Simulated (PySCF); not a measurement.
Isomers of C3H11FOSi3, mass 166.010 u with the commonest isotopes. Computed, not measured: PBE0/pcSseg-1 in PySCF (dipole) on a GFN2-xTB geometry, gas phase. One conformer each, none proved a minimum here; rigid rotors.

Task: Order these by dipole moment, largest first.
A. `[CH3:1][Si@@H:2]([SiH3:3])[SiH2:4][C@@H:5]([F:6])[CH:7]=[O:8]` with C1–Si2–Si4–C5 -172°, Si2–Si4–C5–F6 -50°, Si4–C5–C7–O8 70°
B. `[F:1][C@@H:2]1[CH2:3][Si@H:4]([O:5][SiH3:6])[CH2:7][SiH2:8]1` with C3–Si4–O5–Si6 -50°, F1–C2–C3–Si4 -79°, C2–C3–Si4–O5 78°, C3–Si4–C7–Si8 22°, Si4–C7–Si8–C2 -4°
C. `[CH3:1][SiH:2]([CH3:3])[SiH2:4][Si@@H:5]([F:6])[CH:7]=[O:8]` with C1–Si2–Si4–Si5 79°, Si2–Si4–Si5–F6 -155°, Si4–Si5–C7–O8 43°

Result: A (2.36 D), B (1.68 D), C (0.88 D).

Task: Order these by radius of gyration √(Σ m r²/M), smallest first.
A. `[F:1][C@@H:2]1[CH2:3][Si@H:4]([O:5][SiH3:6])[CH2:7][SiH2:8]1` with C3–Si4–O5–Si6 -50°, F1–C2–C3–Si4 -79°, C2–C3–Si4–O5 78°, C3–Si4–C7–Si8 22°, Si4–C7–Si8–C2 -4°
B. `[CH3:1][SiH:2]([CH3:3])[SiH2:4][Si@@H:5]([F:6])[CH:7]=[O:8]` with C1–Si2–Si4–Si5 79°, Si2–Si4–Si5–F6 -155°, Si4–Si5–C7–O8 43°
C. `[CH3:1][Si@@H:2]([SiH3:3])[SiH2:4][C@@H:5]([F:6])[CH:7]=[O:8]` with C1–Si2–Si4–C5 -172°, Si2–Si4–C5–F6 -50°, Si4–C5–C7–O8 70°

Result: A (2.112 Å), C (2.335 Å), B (2.361 Å).

Task: Order these by out-of-plane moment Σ m c² = (Ia + Ib − Ic)/2, smallest first.
A. `[CH3:1][Si@@H:2]([SiH3:3])[SiH2:4][C@@H:5]([F:6])[CH:7]=[O:8]` with C1–Si2–Si4–C5 -172°, Si2–Si4–C5–F6 -50°, Si4–C5–C7–O8 70°
B. `[F:1][C@@H:2]1[CH2:3][Si@H:4]([O:5][SiH3:6])[CH2:7][SiH2:8]1` with C3–Si4–O5–Si6 -50°, F1–C2–C3–Si4 -79°, C2–C3–Si4–O5 78°, C3–Si4–C7–Si8 22°, Si4–C7–Si8–C2 -4°
C. `[CH3:1][SiH:2]([CH3:3])[SiH2:4][Si@@H:5]([F:6])[CH:7]=[O:8]` with C1–Si2–Si4–Si5 79°, Si2–Si4–Si5–F6 -155°, Si4–Si5–C7–O8 43°

Result: C (93.99 u·Å²), A (115.91 u·Å²), B (117.81 u·Å²).

| SMILES | point group | Ia (u·Å²) | Ib (u·Å²) | Ic (u·Å²) | κ | μa (D) | μb (D) | μc (D) |
| --- | --- | --- | --- | --- | --- | --- | --- | --- |
| F[C@@H]1C[Si@H](O[SiH3])C[SiH2]1 | C1 | 308.50 | 549.70 | 622.58 | -0.74 | 1.40 | 0.90 | 0.24 |
| C[SiH](C)[SiH2][Si@@H](F)C=O | C1 | 312.73 | 706.92 | 831.67 | -0.79 | 0.65 | 0.34 | 0.48 |
| C[Si@@H]([SiH3])[SiH2][C@@H](F)C=O | C1 | 371.70 | 649.47 | 789.35 | -0.62 | 1.83 | 1.43 | 0.41 |

Timing: 3 timed runs behind this (PBE0/pcSseg-1 NMR shielding; inputs of 19 atoms) took 76 to 80 s of wall time each, on one thread of Arm Neoverse N1. The hosts were shared with other jobs.
